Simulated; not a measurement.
Reaction (cleavage of the B–Ge bond): `C[Se][BH][GeH3]` + HCl → `C[Se]BCl` + GeH₄

Gas-phase electronic energies from the program, PBE0-D4/def2-TZVP geometries. CBS: MP2 limit from def2 TZ/QZ plus the TZ coupled-cluster correction, frozen cores. This one scheme is used for every species. DFT in def2-TZVPP. B3LYP here is the variant with VWN-RPA as its local correlation; programs differ in this. HSE06 is defined as in plane-wave codes. For Ge, Se outer-core shells are correlated without core-valence functions, which leaves a few kJ/mol of doubt a bond. Scalar relativity is left out up to krypton. Each species was taken in one conformer, which may not be the lowest.

`C[Se][BH][GeH3]`:

Cartesian coordinates in Å:
```
C -0.474 0.173 -1.829
Se 0.238 -1.541 -1.231
B 0.567 -1.274 0.606
Ge 0.199 0.488 1.597
H 0.269 0.953 -1.676
H -0.697 0.078 -2.890
H -1.385 0.404 -1.279
H 1.015 -2.239 1.147
H 0.997 1.651 0.972
H -1.289 0.881 1.493
H 0.560 0.425 3.091
```

HCl:

Cartesian coordinates in Å:
```
Cl -0.574 -0.276 0.056
H 0.574 0.276 -0.056
```

`C[Se]BCl`:

```xyz
8

C     0.282    1.336   -0.144
Se    0.963   -0.259    0.749
B    -0.322   -1.536    0.167
Cl   -0.188   -3.197    0.689
H     1.051    1.716   -0.813
H    -0.610    1.073   -0.707
H     0.043    2.083    0.610
H    -1.218   -1.217   -0.550
```

GeH₄:

Cartesian coordinates in Å:
```
Ge 0.000 0.000 0.000
H -0.379 -1.240 0.820
H -0.937 0.120 -1.209
H 1.449 -0.133 -0.487
H -0.132 1.253 0.876
```

```
   level  ΔE (kcal/mol)
  B97M-V          -21.0
B3LYP-D4          -19.6
    PBE0          -19.8
   HSE06          -19.8
```

Q: What does CCSD(T)/CBS give? (Best estimate.)

A: The calculation gave: -17.8 kcal/mol. The listed levels differ from it by -3.2, -1.8, -2.0, -2.0 kcal/mol.

Largest T1 diagnostic among the species: 0.013.

Leaving LDA and LC-ωPBE aside and taking each functional with its dispersion term where it has one, the values, not all of them listed here, spread over 2.4 kcal/mol, from B97M-V to PBE-D4. At CCSD(T), def2-SVP lies −4.3 kcal/mol from the extrapolated value and def2-TZVPP −0.3 kcal/mol. The D4 term adds +1.5 kcal/mol with B3LYP and +0.9 kcal/mol with PBE0; it sums over pairs of atoms, weighted by their polarisabilities, and B3LYP, whose exchange is more repulsive, gets the larger term.

CCSD(T)/CBS has its own doubt, a few kJ/mol and more with outer-core shells, so smaller differences from it don't rank the levels.

Wall-clock times of runs on species here (2 to 11 atoms): PBE-D4/def2-TZVPP single point (4 runs), 0.25 to 3.3 s each; CCSD(T)/def2-SVP single point (4 runs), 0.1 to 16 s each; B3LYP-D4/def2-TZVPP single point (4 runs), 0.25 to 7.5 s each; B97M-V/def2-TZVPP single point (4 runs), 0.7 to 13 s each; CCSD(T)/def2-TZVPP single point (4 runs), 0.25 s to 5.4 min each; PBE0-D4/def2-TZVP vibrational analysis (4 runs), 1.5 s to 3.7 min each. They ran on 2 to 4 threads of Arm Neoverse V1 (where recorded). Some hosts were shared with other jobs. The program was a development build.
